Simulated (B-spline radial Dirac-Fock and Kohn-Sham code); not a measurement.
Two-hole binding energies of Th⁶⁺

System: the Th⁶⁺ ion, configuration [Xe] 4f14 5d10 6s2 6p4.

Input of the calculation (task.json; shells as n, l, electrons):

```json
{"items": [{
  "Z": 90,
  "q": 6,
  "cfg": [[1, 0, 2], [2, 0, 2], [2, 1, 6], [3, 0, 2], [3, 1, 6], [3, 2, 10], [4, 0, 2], [4, 1, 6], [4, 2, 10], [4, 3, 14], [5, 0, 2], [5, 1, 6], [5, 2, 10], [6, 0, 2], [6, 1, 4]],
  "A": 232,
  "rrms": 5.7848,
  "do": ["binding", "quiet", "double"]
}]}
```

Run with: `python xray_run.py task.json out`

Level of theory: Dirac-Fock ΔSCF + Breit + QED; a radial B-spline solver. U is the two-hole binding energy less the two single-hole energies, the effective repulsion of the holes after relaxation. Each two-hole energy is an average over J within one jj subconfiguration.

| holes | E(a) (eV) | E(b) (eV) | E(ab) (eV) | U (eV) |
| --- | --- | --- | --- | --- |
| 1s⁻² | 109718.0 | 109718.0 | 221384.1 | 1948.1 |
| 1s⁻¹ 3d3/2⁻¹ | 109718.0 | 3568.0 | 113429.2 | 143.2 |
| 1s⁻¹ 3d5/2⁻¹ | 109718.0 | 3409.3 | 113261.9 | 134.5 |
| 2p1/2⁻² | 19768.0 | 19768.0 | 39948.7 | 412.7 |
| 2p3/2⁻² | 16375.3 | 16375.3 | ? | ? |
| 2s⁻¹ 3d3/2⁻¹ | 20553.0 | 3568.0 | 24259.7 | 138.7 |
| 2p3/2⁻¹ 3s⁻¹ | 16375.3 | 5266.4 | 21769.3 | 127.6 |
| 2p3/2⁻¹ 3p1/2⁻¹ | 16375.3 | 4912.7 | 21428.0 | 140.0 |
| 3p1/2⁻¹ 3p3/2⁻¹ | 4912.7 | 4128.5 | 9132.3 | 91.1 |
| 4d3/2⁻¹ 4d5/2⁻¹ | 793.4 | 755.7 | 1591.7 | 42.6 |
| 4d5/2⁻² | 755.7 | 755.7 | 1553.1 | 41.7 |
| 4f5/2⁻² | 419.3 | 419.3 | 881.3 | 42.7 |
| 4f7/2⁻² | 410.0 | 410.0 | 862.6 | 42.6 |
| 5d3/2⁻² | 167.0 | 167.0 | 355.5 | 21.5 |

Q: Give the missing two-hole energy and U.

A: E(ab) = 33058.4 eV and U = 307.7 eV.

Run: 81 s of CPU time on 1 thread of Intel(R) Xeon(R) Platinum 8375C CPU @ 2.90GHz (shared host), peak memory 0.62 GiB.
